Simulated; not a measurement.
The numbers below are computed, except where a source is named.
All-electron atom: Rn4+ in [Hg] 6p2.

Code: a radial shooting solver on a logarithmic mesh with Libxc functionals. Model: scalar-relativistic Kohn-Sham, SCAN, spin-polarised, spherical densities, finite nucleus; open shells are filled with parallel spins first (spin-orbit coupling, left out, can overturn this in heavy ions); meta-GGA in the generalised Kohn-Sham scheme; Fermi nuclear charge, rms radius 5.6915 fm.

Energy parts (eV):
total: -640754.55
kinetic: 734289.33
electron-nucleus: -1603577.11
Hartree: 239954.05
exchange-correlation: -11420.82

Orbitals (lengths in bohr, moments of r in powers of bohr; r(max) is where P^2 peaks):
[
 {"orbital": "1s up", "occ.": "1", "eigenvalue (eV)": "-98709.21", "<r>": "0.01504", "r(max)": "0.009125", "<1/r>": "109.2", "<r^2>": "0.0003153"},
 {"orbital": "1s down", "occ.": "1", "eigenvalue (eV)": "-98709.15", "<r>": "0.01504", "r(max)": "0.009125", "<1/r>": "109.2", "<r^2>": "0.0003153"},
 {"orbital": "2s up", "occ.": "1", "eigenvalue (eV)": "-18044.01", "<r>": "0.06323", "r(max)": "0.05338", "<1/r>": "25.73", "<r^2>": "0.004749"},
 {"orbital": "2s down", "occ.": "1", "eigenvalue (eV)": "-18043.98", "<r>": "0.06323", "r(max)": "0.05338", "<1/r>": "25.73", "<r^2>": "0.004749"},
 {"orbital": "2p up", "occ.": "3", "eigenvalue (eV)": "-15307.94", "<r>": "0.05799", "r(max)": "0.04490", "<1/r>": "22.18", "<r^2>": "0.004118"},
 {"orbital": "2p down", "occ.": "3", "eigenvalue (eV)": "-15307.88", "<r>": "0.05799", "r(max)": "0.04490", "<1/r>": "22.18", "<r^2>": "0.004118"},
 {"orbital": "3s up", "occ.": "1", "eigenvalue (eV)": "-4473.155", "<r>": "0.1630", "r(max)": "0.1506", "<1/r>": "9.529", "<r^2>": "0.03043"},
 {"orbital": "3s down", "occ.": "1", "eigenvalue (eV)": "-4473.111", "<r>": "0.1630", "r(max)": "0.1506", "<1/r>": "9.529", "<r^2>": "0.03043"},
 {"orbital": "3p up", "occ.": "3", "eigenvalue (eV)": "-3695.650", "<r>": "0.1659", "r(max)": "0.1517", "<1/r>": "8.511", "<r^2>": "0.03194"},
 {"orbital": "3p down", "occ.": "3", "eigenvalue (eV)": "-3695.599", "<r>": "0.1659", "r(max)": "0.1517", "<1/r>": "8.511", "<r^2>": "0.03194"},
 {"orbital": "3d up", "occ.": "5", "eigenvalue (eV)": "-2947.711", "<r>": "0.1507", "r(max)": "0.1240", "<1/r>": "7.945", "<r^2>": "0.02655"},
 {"orbital": "3d down", "occ.": "5", "eigenvalue (eV)": "-2947.653", "<r>": "0.1507", "r(max)": "0.1240", "<1/r>": "7.945", "<r^2>": "0.02655"},
 {"orbital": "4s up", "occ.": "1", "eigenvalue (eV)": "-1107.321", "<r>": "0.3564", "r(max)": "0.3375", "<1/r>": "4.122", "<r^2>": "0.1433"},
 {"orbital": "4s down", "occ.": "1", "eigenvalue (eV)": "-1107.263", "<r>": "0.3565", "r(max)": "0.3375", "<1/r>": "4.121", "<r^2>": "0.1433"},
 {"orbital": "4p up", "occ.": "3", "eigenvalue (eV)": "-851.6595", "<r>": "0.3812", "r(max)": "0.3574", "<1/r>": "3.683", "<r^2>": "0.1650"},
 {"orbital": "4p down", "occ.": "3", "eigenvalue (eV)": "-851.6079", "<r>": "0.3812", "r(max)": "0.3574", "<1/r>": "3.683", "<r^2>": "0.1650"},
 {"orbital": "4d up", "occ.": "5", "eigenvalue (eV)": "-569.2905", "<r>": "0.3986", "r(max)": "0.3620", "<1/r>": "3.319", "<r^2>": "0.1831"},
 {"orbital": "4d down", "occ.": "5", "eigenvalue (eV)": "-569.2147", "<r>": "0.3986", "r(max)": "0.3621", "<1/r>": "3.319", "<r^2>": "0.1830"},
 {"orbital": "4f up", "occ.": "7", "eigenvalue (eV)": "-262.7505", "<r>": "0.4071", "r(max)": "0.3212", "<1/r>": "2.951", "<r^2>": "0.1963"},
 {"orbital": "4f down", "occ.": "7", "eigenvalue (eV)": "-262.6376", "<r>": "0.4071", "r(max)": "0.3212", "<1/r>": "2.951", "<r^2>": "0.1962"},
 {"orbital": "5s up", "occ.": "1", "eigenvalue (eV)": "-248.5094", "<r>": "0.7697", "r(max)": "0.7200", "<1/r>": "1.784", "<r^2>": "0.6622"},
 {"orbital": "5s down", "occ.": "1", "eigenvalue (eV)": "-248.4976", "<r>": "0.7707", "r(max)": "0.7201", "<1/r>": "1.782", "<r^2>": "0.6640"},
 {"orbital": "5p down", "occ.": "3", "eigenvalue (eV)": "-174.0307", "<r>": "0.8694", "r(max)": "0.8016", "<1/r>": "1.542", "<r^2>": "0.8489"},
 {"orbital": "5p up", "occ.": "3", "eigenvalue (eV)": "-173.9412", "<r>": "0.8691", "r(max)": "0.8006", "<1/r>": "1.544", "<r^2>": "0.8488"},
 {"orbital": "5d up", "occ.": "5", "eigenvalue (eV)": "-90.3857", "<r>": "1.067", "r(max)": "0.9295", "<1/r>": "1.230", "<r^2>": "1.301"},
 {"orbital": "5d down", "occ.": "5", "eigenvalue (eV)": "-90.1493", "<r>": "1.061", "r(max)": "0.9298", "<1/r>": "1.236", "<r^2>": "1.283"},
 {"orbital": "6s up", "occ.": "1", "eigenvalue (eV)": "-63.3531", "<r>": "1.764", "r(max)": "1.612", "<1/r>": "0.7323", "<r^2>": "3.461"},
 {"orbital": "6s down", "occ.": "1", "eigenvalue (eV)": "-61.1851", "<r>": "1.738", "r(max)": "1.599", "<1/r>": "0.7470", "<r^2>": "3.358"},
 {"orbital": "6p up", "occ.": "2", "eigenvalue (eV)": "-46.0755", "<r>": "2.077", "r(max)": "1.912", "<1/r>": "0.6130", "<r^2>": "4.794"}
]

The highest occupied level is 6p up at -46.076 eV. The spin density at the nucleus is -20.95 e/bohr^3 (1s -0.87, 2s 0.35, 3s 1.80, 4s 2.81, 5s 11.98, 6s -37.01). Summed over all electrons, <r^2> = 42.16 bohr^2, which gives a Langevin (diamagnetic) susceptibility term of -33.4 x 10^-6 cm^3/mol.

Empty levels of this run are not shown, since the potential may be unsettled where no density lies.

Timing: the calculation behind this took 0.53 s of wall time on one thread (processor not recorded).
